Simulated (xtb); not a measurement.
xtb input (GFN2-xTB):

```bash
xtb mol.xyz --gfn 2 --sp --chrg 1 --uhf 0
```
mol.xyz:
```
4

Se     0.00065560     0.02646256    -0.06067825
H     -1.07638699    -0.86807534     0.42835260
H      1.06782330    -0.86656701     0.45217774
H     -0.01372686     0.83491536     1.18253017
```

Output:

```
-----------------------------------------------------------
     |                   =====================                   |
     |                           x T B                           |
     |                   =====================                   |
     |                         S. Grimme                         |
     |          Mulliken Center for Theoretical Chemistry        |
     |                    University of Bonn                     |
      -----------------------------------------------------------

   xtb is free software: you can redistribute it and/or modify it under
   the terms of the GNU Lesser General Public License as published by
   the Free Software Foundation, either version 3 of the License, or
   (at your option) any later version.

   xtb is distributed in the hope that it will be useful,
   but WITHOUT ANY WARRANTY; without even the implied warranty of
   MERCHANTABILITY or FITNESS FOR A PARTICULAR PURPOSE.  See the
   GNU Lesser General Public License for more details.

   Cite this work as:
   * C. Bannwarth, E. Caldeweyher, S. Ehlert, A. Hansen, P. Pracht,
     J. Seibert, S. Spicher, S. Grimme, WIREs Comput. Mol. Sci., 2020, 11,
     e01493. DOI: 10.1002/wcms.1493

   for GFN2-xTB:
   * C. Bannwarth, S. Ehlert and S. Grimme., J. Chem. Theory Comput., 2019,
     15, 1652-1671. DOI: 10.1021/acs.jctc.8b01176
   for GFN1-xTB:
   * S. Grimme, C. Bannwarth, P. Shushkov, J. Chem. Theory Comput., 2017,
     13, 1989-2009. DOI: 10.1021/acs.jctc.7b00118
   for GFN0-xTB:
   * P. Pracht, E. Caldeweyher, S. Ehlert, S. Grimme, ChemRxiv, 2019, preprint.
     DOI: 10.26434/chemrxiv.8326202.v1
   for GFN-FF:
   * S. Spicher and S. Grimme, Angew. Chem. Int. Ed., 2020, 59, 15665-15673.
     DOI: 10.1002/anie.202004239

   for ALPB and GBSA implicit solvation:
   * S. Ehlert, M. Stahn, S. Spicher, S. Grimme, J. Chem. Theory Comput.,
     2021, 17, 4250-4261. DOI: 10.1021/acs.jctc.1c00471

   for ddCOSMO and CPCM-X implicit solvation:
   * M. Stahn, S. Ehlert, S. Grimme, J. Phys. Chem. A,
     2023, XX, XXXX-XXXX. DOI: 10.1021/acs.jpca.3c04382

   for DFT-D4:
   * E. Caldeweyher, C. Bannwarth and S. Grimme, J. Chem. Phys., 2017,
     147, 034112. DOI: 10.1063/1.4993215
   * E. Caldeweyher, S. Ehlert, A. Hansen, H. Neugebauer, S. Spicher,
     C. Bannwarth and S. Grimme, J. Chem. Phys., 2019, 150, 154122.
     DOI: 10.1063/1.5090222
   * E. Caldeweyher, J.-M. Mewes, S. Ehlert and S. Grimme, Phys. Chem. Chem. Phys.
     2020, 22, 8499-8512. DOI: 10.1039/D0CP00502A

   for sTDA-xTB:
   * S. Grimme and C. Bannwarth, J. Chem. Phys., 2016, 145, 054103.
     DOI: 10.1063/1.4959605

   in the mass-spec context:
   * V. Asgeirsson, C. Bauer and S. Grimme, Chem. Sci., 2017, 8, 4879.
     DOI: 10.1039/c7sc00601b
   * J. Koopman and S. Grimme, ACS Omega 2019, 4, 12, 15120-15133.
     DOI: 10.1021/acsomega.9b02011

   for metadynamics refer to:
   * S. Grimme, J. Chem. Theory Comput., 2019, 155, 2847-2862
     DOI: 10.1021/acs.jctc.9b00143

   for SPH calculations refer to:
   * S. Spicher and S. Grimme, J. Chem. Theory Comput., 2021, 17, 1701-1714
     DOI: 10.1021/acs.jctc.0c01306

   for ONIOM refer to:
   * C. Plett, A. Katbashev, S. Ehlert, S. Grimme, M. Bursch,
     Phys. Chem. Chem. Phys., 2023, 25, 17860-17868. DOI: 10.1039/D3CP02178E

   for DIPRO refer to:
   * J. Kohn, N. Gildemeister, S. Grimme, D. Fazzi, A. Hansen,
     J. Chem. Phys., 2023, just accepted.

   for PTB refer to:
   * S. Grimme, M. Mueller, A. Hansen, J. Chem. Phys., 2023, 158, 124111.
     DOI: 10.1063/5.0137838

   with help from (in alphabetical order)
   P. Atkinson, C. Bannwarth, F. Bohle, G. Brandenburg, E. Caldeweyher
   M. Checinski, S. Dohm, S. Ehlert, S. Ehrlich, I. Gerasimov, C. Hölzer
   A. Katbashev, J. Kohn, J. Koopman, C. Lavigne, S. Lehtola, F. März, M. Müller,
   F. Musil, H. Neugebauer, J. Pisarek, C. Plett, P. Pracht, F. Pultar,
   J. Seibert, P. Shushkov, S. Spicher, M. Stahn, M. Steiner, T. Strunk,
   J. Stückrath, T. Rose, and J. Unsleber

   ID    Z sym.   atoms
    1   34 Se     1
    2    1 H      2-4

           -------------------------------------------------
          |                Calculation Setup                |
           -------------------------------------------------

           -------------------------------------------------
          |                 G F N 2 - x T B                 |
           -------------------------------------------------

        Reference                      10.1021/acs.jctc.8b01176
      * Hamiltonian:
        H0-scaling (s, p, d)           1.850000    2.230000    2.230000
        zeta-weighting                 0.500000
      * Dispersion:
        s8                             2.700000
        a1                             0.520000
        a2                             5.000000
        s9                             5.000000
      * Repulsion:
        kExp                           1.500000    1.000000
        rExp                           1.000000
      * Coulomb:
        alpha                          2.000000
        third order                    shell-resolved
        anisotropic                    true
        a3                             3.000000
        a5                             4.000000
        cn-shift                       1.200000
        cn-exp                         4.000000
        max-rad                        5.000000

          ...................................................
          :                      SETUP                      :
          :.................................................:
          :  # basis functions                  13          :
          :  # atomic orbitals                  12          :
          :  # shells                            6          :
          :  # electrons                         8          :
          :  max. iterations                   250          :
          :  Hamiltonian                  GFN2-xTB          :
          :  restarted?                      false          :
          :  GBSA solvation                  false          :
          :  PC potential                    false          :
          :  electronic temp.          300.0000000     K    :
          :  accuracy                    1.0000000          :
          :  -> integral cutoff          0.2500000E+02      :
          :  -> integral neglect         0.1000000E-07      :
          :  -> SCF convergence          0.1000000E-05 Eh   :
          :  -> wf. convergence          0.1000000E-03 e    :
          :  Broyden damping             0.4000000          :
          :  net charge                          1          :
          :  unpaired electrons                  0          :
          ...................................................

 iter      E             dE          RMSdq      gap      omega  full diag
   1     -4.2081411 -0.420814E+01  0.356E+00    6.59       0.0  T
   2     -4.2087987 -0.657639E-03  0.188E+00    6.54       1.0  T
   3     -4.2088820 -0.832988E-04  0.257E-01    6.47       1.0  T
   4     -4.2088973 -0.153376E-04  0.687E-02    6.45       1.0  T
   5     -4.2088972  0.185956E-06  0.323E-02    6.45       1.5  T
   6     -4.2088978 -0.669328E-06  0.625E-03    6.45       8.0  T
   7     -4.2088978 -0.184972E-08  0.969E-04    6.45      51.6  T
   8     -4.2088978 -0.581966E-09  0.115E-04    6.45     434.8  T

   *** convergence criteria satisfied after 8 iterations ***

         #    Occupation            Energy/Eh            Energy/eV
      -------------------------------------------------------------
         1        2.0000           -0.9993913             -27.1948
         2        2.0000           -0.7373431             -20.0641
         3        2.0000           -0.7373431             -20.0641
         4        2.0000           -0.7108451             -19.3431 (HOMO)
         5                         -0.4737617             -12.8917 (LUMO)
         6                         -0.4737617             -12.8917
         7                         -0.2567105              -6.9854
         8                         -0.2567105              -6.9854
         9                         -0.2556364              -6.9562
       ...                                ...                  ...
        12                          0.6776908              18.4409
      -------------------------------------------------------------
                  HL-Gap            0.2370834 Eh            6.4514 eV
             Fermi-level           -0.5923034 Eh          -16.1174 eV

 SCC (total)                   0 d,  0 h,  0 min,  0.003 sec
 SCC setup                      ...        0 min,  0.000 sec (  5.093%)
 Dispersion                     ...        0 min,  0.000 sec (  1.892%)
 classical contributions        ...        0 min,  0.000 sec (  1.002%)
 integral evaluation            ...        0 min,  0.000 sec ( 11.442%)
 iterations                     ...        0 min,  0.002 sec ( 60.566%)
 molecular gradient             ...        0 min,  0.000 sec ( 12.610%)
 printout                       ...        0 min,  0.000 sec (  6.861%)

         :::::::::::::::::::::::::::::::::::::::::::::::::::::
         ::                     SUMMARY                     ::
         :::::::::::::::::::::::::::::::::::::::::::::::::::::
         :: total energy              -4.194699603525 Eh    ::
         :: gradient norm              0.016623566835 Eh/a0 ::
         :: HOMO-LUMO gap              6.451367758967 eV    ::
         ::.................................................::
         :: SCC energy                -4.208897826473 Eh    ::
         :: -> isotropic ES            0.131672075927 Eh    ::
         :: -> anisotropic ES         -0.004389258104 Eh    ::
         :: -> anisotropic XC          0.001996542580 Eh    ::
         :: -> dispersion             -0.000528649392 Eh    ::
         :: repulsion energy           0.014198222949 Eh    ::
         :: add. restraining           0.000000000000 Eh    ::
         :: total charge               1.000000000000 e     ::
         :::::::::::::::::::::::::::::::::::::::::::::::::::::

           -------------------------------------------------
          |                Property Printout                |
           -------------------------------------------------

    * Orbital Energies and Occupations

         #    Occupation            Energy/Eh            Energy/eV
      -------------------------------------------------------------
         1        2.0000           -0.9993913             -27.1948
         2        2.0000           -0.7373431             -20.0641
         3        2.0000           -0.7373431             -20.0641
         4        2.0000           -0.7108451             -19.3431 (HOMO)
         5                         -0.4737617             -12.8917 (LUMO)
         6                         -0.4737617             -12.8917
         7                         -0.2567105              -6.9854
         8                         -0.2567105              -6.9854
         9                         -0.2556364              -6.9562
        10                         -0.1624804              -4.4213
        11                          0.6776908              18.4409
        12                          0.6776908              18.4409
      -------------------------------------------------------------
                  HL-Gap            0.2370834 Eh            6.4514 eV
             Fermi-level           -0.5923034 Eh          -16.1174 eV

     #   Z          covCN         q      C6AA      α(0)
     1  34 Se       2.761     0.409   222.549    25.994
     2   1 H        0.920     0.197     1.114     1.650
     3   1 H        0.920     0.197     1.114     1.650
     4   1 H        0.920     0.197     1.114     1.650

 Mol. C6AA /au·bohr⁶  :        326.657296
 Mol. C8AA /au·bohr⁸  :      18715.315673
 Mol. α(0) /au        :         30.945318
Note: The following floating-point exceptions are signalling: IEEE_DENORMAL
normal termination of xtb

Wiberg/Mayer (AO) data.
largest (>0.10) Wiberg bond orders for each atom

 ---------------------------------------------------------------------------
     #   Z sym  total        # sym  WBO       # sym  WBO       # sym  WBO
 ---------------------------------------------------------------------------
     1  34 Se   2.851 --     3 H    0.950     2 H    0.950     4 H    0.950
     2   1 H    0.961 --     1 Se   0.950
     3   1 H    0.961 --     1 Se   0.950
     4   1 H    0.961 --     1 Se   0.950
 ---------------------------------------------------------------------------

Topologies differ in total number of bonds
Writing topology from bond orders to xtbtopo.mol

molecular dipole:
                 x           y           z       tot (Debye)
 q only:       -0.008      -0.315       0.722
   full:       -0.008      -0.325       0.745       2.065
molecular quadrupole (traceless):
                xx          xy          yy          xz          yz          zz
 q only:        0.212      -0.003       0.110       0.006       0.233      -0.322
  q+dip:        0.235      -0.003       0.122       0.006       0.258      -0.357
   full:        0.501      -0.006       0.261       0.014       0.551      -0.762

           -------------------------------------------------
          | TOTAL ENERGY               -4.194699603525 Eh   |
          | GRADIENT NORM               0.016623566835 Eh/α |
          | HOMO-LUMO GAP               6.451367758967 eV   |
           -------------------------------------------------

------------------------------------------------------------------------
------------------------------------------------------------------------
 total:
 SCF:
```
